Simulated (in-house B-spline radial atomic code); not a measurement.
Successive ionisation energies of francium; each step leads to the configuration of the next row (after the last: [Kr] 4d10 4f5/2(1)). Dirac energy differences include first-order Breit, QED and recoil terms. NIST's values go from ground level to ground level; the uncertainty of those that are theory runs from under 0.1 % in few-electron ions to several per cent in heavy many-electron ones. Computed with a B-spline radial code for spherical atoms: Dirac-Hartree-Fock, jj configuration that fills j = l - 1/2 first, finite nuclei.

A number in brackets counts the electrons of a j subshell.

| ion | configuration | ionisation energy (eV) | tabulated value (eV) | tabulated kind | computed minus tabulated (eV) | highest orbital | largest mean radius (bohr) |
| --- | --- | --- | --- | --- | --- | --- | --- |
| Fr28+ | [Kr] 4d10 4f5/2(6) 4f7/2(7) | 1015.8 | 980 | tabulated theory | 35.8 | 4f7/2 | 0.38364 |
| Fr29+ | [Kr] 4d10 4f5/2(6) 4f7/2(6) | 1072.7 | 1040 | tabulated theory | 32.7 | 4f7/2 | 0.38108 |
| Fr30+ | [Kr] 4d10 4f5/2(6) 4f7/2(5) | 1130.7 | 1110 | tabulated theory | 20.7 | 4f7/2 | 0.37852 |
| Fr31+ | [Kr] 4d10 4f5/2(6) 4f7/2(4) | 1189.7 | 1180 | tabulated theory | 9.7 | 4f7/2 | 0.37597 |
| Fr32+ | [Kr] 4d10 4f5/2(6) 4f7/2(3) | ? | ? | tabulated theory | ? | ? | ? |
| Fr33+ | [Kr] 4d10 4f5/2(6) 4f7/2(2) | 1311.1 | 1320 | tabulated theory | -8.9 | 4f7/2 | 0.37091 |
| Fr34+ | [Kr] 4d10 4f5/2(6) 4f7/2(1) | ? | ? | tabulated theory | ? | ? | ? |
| Fr35+ | [Kr] 4d10 4f5/2(6) | 1453.3 | 1460 | tabulated theory | -6.7 | 4f5/2 | 0.36591 |
| Fr36+ | [Kr] 4d10 4f5/2(5) | ? | ? | tabulated theory | ? | ? | ? |
| Fr37+ | [Kr] 4d10 4f5/2(4) | 1583.7 | 1600 | tabulated theory | -16.3 | 4f5/2 | 0.36057 |
| Fr38+ | [Kr] 4d10 4f5/2(3) | 1650.5 | 1670 | tabulated theory | -19.5 | 4f5/2 | 0.35802 |
| Fr39+ | [Kr] 4d10 4f5/2(2) | 1718.3 | 1740 | tabulated theory | -21.7 | 4f5/2 | 0.35605 |

Fill in the row of Fr32+.

ionisation energy (eV): 1249.9; tabulated value (eV): 1250; computed minus tabulated (eV): -0.1; highest orbital: 4f7/2; largest mean radius (bohr): 0.37344.

Fill in the row of Fr34+.

ionisation energy (eV): 1373.3; tabulated value (eV): 1380; computed minus tabulated (eV): -6.7; highest orbital: 4f7/2; largest mean radius (bohr): 0.3684.

Fill in the row of Fr36+.

ionisation energy (eV): 1518.0; tabulated value (eV): 1530; computed minus tabulated (eV): -12.0; highest orbital: 4f5/2; largest mean radius (bohr): 0.36323.

Timing: 13 timed runs behind this needed 0.47 to 3 s of wall time each (median 0.73 s), on one thread (processor not recorded).
